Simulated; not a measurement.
Values are calculated unless marked as measured or tabulated.
Mn VI, configuration [Ar] 3d1 4p1 (not the ground configuration). Level of theory: scalar-relativistic Kohn-Sham, BLYP, spin-polarised, spherical densities, finite nucleus; open shells are filled with parallel spins first; Fermi nuclear charge, rms radius 3.7057 fm (a radial shooting solver on a logarithmic mesh with Libxc functionals).

X-ray form factor f0, the Fourier transform of the density (f0(0) = 20):

sin(theta)/lambda (1/angstrom)  f0 (electrons)
0.05                                    19.767
0.1                                     19.119
0.15                                    18.177
0.2                                     17.081
0.25                                    15.935
0.3                                     14.802
0.4                                     12.678
0.5                                     10.834
0.6                                      9.348
0.8                                      7.425
1                                        6.373
1.25                                     5.428
1.5                                      4.538
2                                        3.005

The run behind this took 0.16 s of wall time on one thread (processor not recorded).
